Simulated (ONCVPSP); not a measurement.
How hard is this C ONCV potential?

carbon, optimised norm-conserving Vanderbilt (ONCV), made with ONCVPSP 4.0.1 (PBE, scalar-relativistic). Core [He], reference 2s2 2p0.5 (charge +1.5). Waves: 2s: rc 0.95 bohr, ncon 4, nbas 8, qcut 8.5 1/bohr, local; 2p: rc 2.60 bohr, ncon 4, nbas 7, qcut 4.8 1/bohr, 2 projectors, debl 2.8 Ha. Local part: the s channel. Core correction: none.

For each optimised wave give the share of its norm inside rc, the residual kinetic energy above qcut (Ha) and the cutoffs (Ha) for errors of 10, 1, 0.1 and 0.01 mHa per electron.

| wave | norm inside rc | residual KE | 10 mHa | 1 mHa | 0.1 mHa | 0.01 mHa |
| --- | --- | --- | --- | --- | --- | --- |
| 2s | 0.215 | 2.6e-05 | 14.6 | 21.9 | 27.8 | 152.6 |
| 2p | 0.941 | 2.5e-05 | 7.1 | 9.0 | 10.8 | 16.8 |
| p projector 2 | 0.177 | 2.3e-03 | 9.9 | 15.3 | 28.7 | 34.7 |

The occupied waves need 22 Ha and 28 Ha for 1 and 0.1 mHa. Its largest configuration-test error is +416 meV.

The ONCVPSP run behind this took 1.9 s of wall time on one thread (processor not recorded).
